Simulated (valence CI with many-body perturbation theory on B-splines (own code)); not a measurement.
## Level structure of Rg XL

Level of theory: valence CI with perturbative core correlation (CI+MBPT): four valence electrons over a frozen Dirac-Fock core [Xe] 4f14, a basis of 9 s, 9 p, 10 d, 8 f, 5 g, 3 h, 1 i functions for each j, with the one-electron correlation potential Σ1, the two-electron term Σ2, the three-electron term Σ3, Breit, model QED; selected CI, second order for the rest (own B-spline code, finite nucleus).

No measured spectrum was set against this ion. As an estimate, large intervals hold to a few tenths of a per cent, small ones and those within an open d or f shell to about a per cent. The list stops below the first excitations out of the core. Only levels of the ground parity were solved; by the run's estimate the other parity begins above the list, which can be wrong where configurations are misplaced. The start configuration was taken from a lighter ion of the sequence.

Levels 1 to 31 of 31, with energies above the lowest level, (5d3/2^4) J=0. "Leading %" is the weight of the configuration and term that name the level; weights of strongly mixed levels are sums over their largest components and can fall short. In the jj column 3d3/2^4 stands for four electrons in 3d with j = 3/2. Lifetimes count E1, E2, E3, M1 and M2 decay at the calculated energies, and are blank where another channel may lead or the interval is too uncertain; long ones can be off by a factor of two.

```csv
No.,Configuration,Term,J,E (cm⁻¹),Leading %,Second component,Lifetime,Leading jj
1,5d4,3P,0,0,61,23 % 5d4 5D,,5d3/2^4 (99 %)
2,5d4,5D,1,281190,54,46 % 5d4 3P,1.93 μs,5d3/2^3 5d5/2 (99 %)
3,5d4,3F,4,314870,27,26 % 5d4 1G,,5d3/2^3 5d5/2 (99 %)
4,5d4,5D,2,322210,25,20 % 5d4 1D,346 μs,5d3/2^3 5d5/2 (98 %)
5,5d4,3F,3,329730,32,20 % 5d4 3G,,5d3/2^3 5d5/2 (99 %)
6,5d4,5D,2,584290,60,14 % 5d4 3P,1.16 μs,5d3/2^2 5d5/2^2 (98 %)
7,5d4,5D,0,585790,68,24 % 5d4 1S,881 ns,5d3/2^2 5d5/2^2 (99 %)
8,5d4,3H,4,595670,40,32 % 5d4 5D,1.92 μs,5d3/2^2 5d5/2^2 (99 %)
9,5d4,5D,3,598370,48,27 % 5d4 3G,1.92 μs,5d3/2^2 5d5/2^2 (98 %)
10,5d4,3H,5,610270,66,34 % 5d4 3G,3.95 μs,5d3/2^2 5d5/2^2 (100 %)
11,5d4,1I,6,620390,56,44 % 5d4 3H,2.02 ms,5d3/2^2 5d5/2^2 (100 %)
12,5d4,3D,1,621330,46,38 % 5d4 3P,2.14 μs,5d3/2^2 5d5/2^2 (99 %)
13,5d4,3F,3,628250,45,23 % 5d4 3G,3.08 μs,5d3/2^2 5d5/2^2 (99 %)
14,5d4,3G,4,633240,51,41 % 5d4 1G,9.54 μs,5d3/2^2 5d5/2^2 (99 %)
15,5d4,3F,2,635640,34,29 % 5d4 3P,6.25 μs,5d3/2^2 5d5/2^2 (99 %)
16,5d4,3F,2,667500,54,28 % 5d4 3P,1.87 μs,5d3/2^2 5d5/2^2 (99 %)
17,5d4,3F,4,679720,64,31 % 5d4 1G,6.81 μs,5d3/2^2 5d5/2^2 (99 %)
18,5d4,1D,2,712340,52,23 % 5d4 3P,31.2 μs,5d3/2^2 5d5/2^2 (98 %)
19,5d4,1S,0,756010,57,42 % 5d4 3P,7.52 μs,5d3/2^2 5d5/2^2 (96 %)
20,5d4,5D,4,900370,43,23 % 5d4 3H,973 ns,5d3/2 5d5/2^3 (99 %)
21,5d4,3F,3,902170,39,37 % 5d4 5D,876 ns,5d3/2 5d5/2^3 (99 %)
22,5d4,3D,1,914790,43,30 % 5d4 3P,729 ns,5d3/2 5d5/2^3 (99 %)
23,5d4,3G,5,921710,65,34 % 5d4 3H,1.73 μs,5d3/2 5d5/2^3 (100 %)
24,5d4,3H,6,924640,56,44 % 5d4 1I,2.11 μs,5d3/2 5d5/2^3 (100 %)
25,5d4,3F,2,939480,45,35 % 5d4 3P,1.15 μs,5d3/2 5d5/2^3 (99 %)
26,5d4,3D,3,945210,36,28 % 5d4 1F,1.51 μs,5d3/2 5d5/2^3 (99 %)
27,5d4,1S,0,962250,65,30 % 5d4 3P,1.93 μs,5d3/2 5d5/2^3 (96 %)
28,5d4,3P,1,979370,86,11 % 5d4 3D,1.28 μs,5d3/2 5d5/2^3 (99 %)
29,5d4,3F,3,981510,62,34 % 5d4 1F,1.74 μs,5d3/2 5d5/2^3 (100 %)
30,5d4,1G,4,984180,60,25 % 5d4 3F,1.71 μs,5d3/2 5d5/2^3 (99 %)
31,5d4,1D,2,990400,52,27 % 5d4 3P,1.80 μs,5d3/2 5d5/2^3 (97 %)
```

The ionisation energy to 5d3 2D_3/2 of the next ion comes out as 1431.3 eV. All 31 levels together are meant to be complete up to 1039900 cm⁻¹.

The run behind this needed 2.3 min on one thread of Intel Xeon Platinum 8375C (Ice Lake). The host was shared with other jobs, which can slow a run.
